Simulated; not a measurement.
Program: an electronic-structure code. Geometries: PBE0-D4/def2-TZVP. ΔE: electronic, gas phase. CCSD(T)/CBS adds triple-zeta CCSD(T) − MP2 to the extrapolated MP2 energy (def2 sets, frozen cores). DFT in def2-TZVPP. Elements past krypton have def2 core potentials. For Ga, Sn outer-core shells are correlated without core-valence functions, which leaves a few kJ/mol of doubt a bond. Scalar relativity is left out up to krypton. One conformer a species, not always the lowest. Close contacts that the SMILES don't draw, and that count in the energies: Ga···S 2.62 Å in `S[CH2][GaH2]`; Ga···O 2.24 Å in `O[SiH2][CH2][GaH2]`.

Reaction (redistribution): `O[SiH2][SnH2][OH]` + `S[CH2][GaH2]` → `O[SiH2][CH2][GaH2]` + `[OH][SnH2][SH]`

| level | ΔE (kJ/mol) |
| --- | --- |
| CAM-B3LYP-D4 | -143.2 |
| CCSD(T)/def2-TZVPP | -145.1 |

(1) What does CCSD(T)/CBS give? (Estimate.)

(2) What do rigid-rotor, harmonic-oscillator terms from PBE0-D4/def2-TZVP frequencies (298.15 K, 1 bar) make of the CCSD(T)/CBS value? (Estimate.)

Largest T1 diagnostic among the species: 0.014.

Answers

(1) Computed: -141.8 kJ/mol. The listed levels differ from it by -1.4, -3.3 kJ/mol.

(2) The calculation gave: ΔZPE = +0.3 kJ/mol, ΔH = -142.7 kJ/mol, ΔS = -17 J/(mol·K), ΔG = -137.7 kJ/mol. Modes under 50 cm⁻¹ make the entropy rough.

At CCSD(T), def2-SVP lies −13.0 kJ/mol from the extrapolated value and def2-TZVPP −3.3 kJ/mol. Leaving LDA and LC-ωPBE aside and taking each functional with its dispersion term where it has one, the values, not all of them listed here, spread over 26.1 kJ/mol, from BHLYP-D4 to revPBE-D4. LDA lies −8.2 kJ/mol from PBE without D4. From PBE to PBE0 (25 % exact exchange), in def2-TZVPP and without D4, ΔE moves by −11.6 kJ/mol.

CCSD(T)/CBS has its own doubt, a few kJ/mol and more with outer-core shells, so smaller differences from it don't rank the levels.

Wall-clock times of runs on species here (7 to 11 atoms): revPBE-D4/def2-TZVPP single point (4 runs), 1.1 to 3.6 s each on 2 to 4 threads; BHLYP-D4/def2-TZVPP single point (4 runs), 2 to 6.5 s each on 2 to 4 threads; B3LYP-D4/def2-TZVPP single point (4 runs), 3 to 8.5 s each on 2 to 4 threads; PBE0-D4/def2-TZVP vibrational analysis (4 runs), 62 to 93 s each on 2 to 4 threads, plus one NVIDIA H100 GPU for one of the runs. They ran on various AMD EPYC and Arm Neoverse processors (where recorded). Some hosts and some GPUs were shared, and the program was a development build.
